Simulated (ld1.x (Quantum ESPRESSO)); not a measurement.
# LDA (PZ) PAW dataset for antimony (Sb), scalar-relativistic all-electron reference.

antimony, PAW, made with ld1.x (Quantum ESPRESSO) 7.5 (LDA (PZ), scalar-relativistic). Core [Ar] 3d10 4s2, reference 4p6 4d10 5s2 5p3. Waves: 5s (bound): rcut 1.10, rcutus 1.50 bohr; 5s channel at -0.45 Ry: rcut 1.10, rcutus 1.50 bohr; 4p (bound): rcut 1.10, rcutus 1.30 bohr; 5p (bound): rcut 1.10, rcutus 1.30 bohr; 4d (bound): rcut 1.20, rcutus 1.65 bohr; 4d channel at 0.2 Ry: rcut 1.20, rcutus 1.65 bohr. Local part: all-electron potential smoothed inside 1.00 bohr (lloc = -2). Core correction: a·sin(br)/r model core, default radius (core density twice the valence density). Augmentation charge: BESSEL, radius 1.15 bohr.

All-electron outer shells of the reference configuration (LDA (PZ), scalar-relativistic, ld1.x):

```tsv
shell	level (eV)	outermost node (bohr)	outermost maximum (bohr)
3d	-516.13	–	0.24
4s	-148.49	0.39	0.73
4p	-101.60	0.39	0.76
4d	-33.55	0.38	0.84
5s	-13.09	0.95	1.88
5p	-5.00	1.04	2.32
```

Q: Does this generation succeed?

A: No. ld1.x (Quantum ESPRESSO) 7.5 stopped with "run_pseudo: Errors in PS-KS equation": the pseudo-atom solver did not find the valence states with the expected number of nodes, which is the usual sign of a ghost state. Before that it printed "Warning: n=1, l=0 expected 0 nodes, found 1".

The run behind this lasted 1.2 s of wall time on one thread (processor not recorded).
